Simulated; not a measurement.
Reaction (redistribution): `[SnH3][I]` + `CC[BH][AlH][CH3]` → `CC[BH][SnH3]` + `[CH3][AlH][I]`

Isolated molecules relaxed with PBE0-D4/def2-TZVP; ΔE leaves out vibrations. CCSD(T)/CBS is the MP2 limit (def2-TZVPP, def2-QZVPP) plus CCSD(T) − MP2 in def2-TZVPP, frozen cores. DFT in def2-TZVPP. B3LYP here is the variant with VWN-RPA as its local correlation; programs differ in this. def2 core potentials past Kr. For I, Sn outer-core shells are correlated without core-valence functions, which leaves a few kJ/mol of doubt a bond. Each species was taken in one conformer, which may not be the lowest.

`[SnH3][I]`:

Z-matrix (Å, degrees):
```
Sn
I 1 2.684
H 1 1.701 2 107.0
H 1 1.701 2 107.0 3 -120.0
H 1 1.701 2 107.0 3 120.0
```

`CC[BH][AlH][CH3]`:

Z-matrix (Å, degrees):
```
C
C 1 1.544
H 1 1.094 2 112.0
H 1 1.093 2 111.5 3 120.6
H 1 1.092 2 110.5 3 -119.5
B 2 1.566 1 103.9 3 -59.5
H 2 1.095 1 108.3 3 -179.4
H 2 1.093 1 108.8 3 63.7
Al 6 2.131 2 125.9 1 96.1
H 6 1.208 2 114.5 1 -78.1
C 9 1.964 6 121.7 2 -80.1
H 9 1.601 6 119.9 2 99.1
H 11 1.097 9 109.9 6 67.6
H 11 1.092 9 113.2 6 -172.1
H 11 1.095 9 111.6 6 -49.8
```

`CC[BH][SnH3]`:

```xyz
13

C    -1.185   -1.909    0.070
C    -0.460   -0.641    0.506
B    -0.059    0.387   -0.577
Sn    1.476    1.995   -0.202
H    -0.513   -2.570   -0.481
H    -1.572   -2.471    0.923
H    -2.024   -1.675   -0.589
H     0.342   -0.856    1.220
H    -1.151    0.000    1.095
H    -0.626    0.390   -1.635
H     2.831    1.793   -1.229
H     2.071    1.990    1.406
H     0.870    3.567   -0.508
```

`[CH3][AlH][I]`:

Z-matrix (Å, degrees):
```
C
Al 1 1.940
H 1 1.091 2 112.7
H 1 1.095 2 110.3 3 121.2
H 1 1.095 2 110.3 3 -121.2
I 2 2.483 1 119.5 3 0.2
H 2 1.580 1 124.3 3 -179.8
```

```json
{"level": "PBE-D4", "ΔE (kJ/mol)": "-82.0", "difference from CCSD(T)/CBS": "3.9"}
{"level": "B3LYP-D4", "ΔE (kJ/mol)": "-81.4", "difference from CCSD(T)/CBS": "4.5"}
{"level": "ωB97X-V", "ΔE (kJ/mol)": "-82.5", "difference from CCSD(T)/CBS": "3.4"}
{"level": "ωB97M-V", "ΔE (kJ/mol)": "-87.3", "difference from CCSD(T)/CBS": "-1.4"}
{"level": "B2PLYP", "ΔE (kJ/mol)": "-86.4", "difference from CCSD(T)/CBS": "-0.5"}
{"level": "PBE", "ΔE (kJ/mol)": "-81.9", "difference from CCSD(T)/CBS": "4.0"}
{"level": "r2SCAN", "ΔE (kJ/mol)": "-87.2", "difference from CCSD(T)/CBS": "-1.3"}
{"level": "PBE0", "ΔE (kJ/mol)": "-83.6", "difference from CCSD(T)/CBS": "2.3"}
{"level": "B3LYP", "ΔE (kJ/mol)": "-80.9", "difference from CCSD(T)/CBS": "5.0"}
{"level": "HF/def2-TZVPP", "ΔE (kJ/mol)": "-79.3", "difference from CCSD(T)/CBS": "6.6"}
{"level": "MP2/def2-TZVPP", "ΔE (kJ/mol)": "-97.6", "difference from CCSD(T)/CBS": "-11.7"}
{"level": "CCSD/def2-TZVPP", "ΔE (kJ/mol)": "-90.5", "difference from CCSD(T)/CBS": "-4.6"}
{"level": "CCSD(T)/def2-TZVPP", "ΔE (kJ/mol)": "-91.6", "difference from CCSD(T)/CBS": "-5.7"}
{"level": "HF/def2-QZVPP", "ΔE (kJ/mol)": "-77.5", "difference from CCSD(T)/CBS": "8.4"}
{"level": "SCS-MP2/def2-QZVPP", "ΔE (kJ/mol)": "-88.1", "difference from CCSD(T)/CBS": "-2.2"}
{"level": "HF/CBS(def2)", "ΔE (kJ/mol)": "-77.2", "difference from CCSD(T)/CBS": "8.7"}
{"level": "CCSD(T)/CBS", "ΔE (kJ/mol)": "-85.9", "difference from CCSD(T)/CBS": "0"}
```

Largest T1 diagnostic among the species: 0.012.

In def2-TZVPP, CCSD(T) changes the Hartree–Fock value by −12.2 kJ/mol (the triples alone add −1.0 kJ/mol) and MP2 changes it by −18.2 kJ/mol.

CCSD(T)/CBS has its own doubt, a few kJ/mol and more with outer-core shells, so smaller differences from it don't rank the levels.

Wall times of runs on species here (5 to 15 atoms): PBE-D4/def2-TZVPP single point (4 runs), 1 to 3.5 s each; B3LYP-D4/def2-TZVPP single point (4 runs), 1.4 to 7.5 s each; wB97X-V/def2-TZVPP single point (4 runs), 3.4 to 12 s each; wB97M-V/def2-TZVPP single point (4 runs), 4.8 to 18 s each; PBE0-D4/def2-TZVP relaxation (4 runs), 6 to 93 s each; CCSD(T)/def2-TZVPP single point (4 runs), 21 s to 19 min each. They ran on 2 to 4 threads of Arm Neoverse V1 or Arm Neoverse V2 (where recorded). Some hosts were shared, so the times are rough. The program was a development build.
